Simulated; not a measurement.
`[CH3][AlH][S][GeH3]` + `OC(F)(F)F` → `FC(F)(F)[O][GeH3]` + `[CH3][AlH][SH]` at 600 K and 1 bar (ligand exchange at a Ge–S bond).

Gas-phase electronic energies from the program, PBE0-D4/def2-TZVP geometries. CBS: MP2 limit from def2 TZ/QZ plus the TZ coupled-cluster correction, frozen cores. This one scheme is used for every species. For Ge outer-core shells are correlated without core-valence functions, which leaves a few kJ/mol of doubt a bond. Scalar relativity is left out up to krypton. One conformer a species, not always the lowest.

| species | CCSD(T)/CBS energy (Eh) | H − E (kJ/mol) | S (J/(mol·K)) |
| --- | --- | --- | --- |
| `[CH3][AlH][S][GeH3]` | -2758.22792 | 249.8 | 494.6 |
| `OC(F)(F)F` | -413.21409 | 116.8 | 349.1 |
| `FC(F)(F)[O][GeH3]` | -2490.53861 | 172.9 | 452.4 |
| `[CH3][AlH][SH]` | -680.89694 | 186.2 | 392.5 |

H − E and S are ideal-gas, rigid-rotor, harmonic terms from PBE0-D4/def2-TZVP, for one conformer and one mirror image of each species. 1 Eh = 2625.50 kJ/mol, R = 8.31446 J/(mol·K).

Question: By hand: ΔE, ΔH, ΔS and ΔG.

Answer: ΔE = (-2490.53861) + (-680.89694) − (-2758.22792) − (-413.21409) = 0.00646 Eh = 17.0 kJ/mol. Δ(H − E) = 172.9 + 186.2 − 249.8 − 116.8 = -7.5, so ΔH = 9.5 kJ/mol. ΔS = 452.4 + 392.5 − 494.6 − 349.1 = 1.2 J/(mol·K). ΔG = 9.5 − 600 × (1.2)/1000 = 8.8 kJ/mol.

Question: By hand: the equilibrium constant, and the temperature at which ΔG would vanish if ΔH and ΔS stayed fixed.

Answer: log₁₀ K = −ΔG/(RT ln 10) = -0.8. ΔG = 0 at ΔH/ΔS = 7917 K, far beyond where these terms or the molecules hold.

The number of gas molecules stays the same, so ΔS is small and ΔH decides. A doubt of 5 kJ/mol in ΔE shifts log₁₀ K by 0.4 here. Other conformers and mirror images would add mixing entropy, several J/(mol·K) or more a flexible species. Modes under 60 cm⁻¹, often nearly free rotors, make the harmonic entropy too high. These are equilibria of isolated gas molecules and say nothing of rates. Largest T1 diagnostic: 0.012 (customary marks: 0.02 for closed shells, 0.045 for open ones).

Wall-clock times of runs on species here (6 to 11 atoms): PBE0-D4/def2-TZVP relaxation (4 runs), 16 s to 2.1 min each; PBE0-D4/def2-TZVP vibrational analysis (4 runs), 60 s to 3.1 min each. They ran on 2 to 4 threads of Arm Neoverse V1 or Arm Neoverse V2 (where recorded). Some hosts were shared, and the program was a development build.
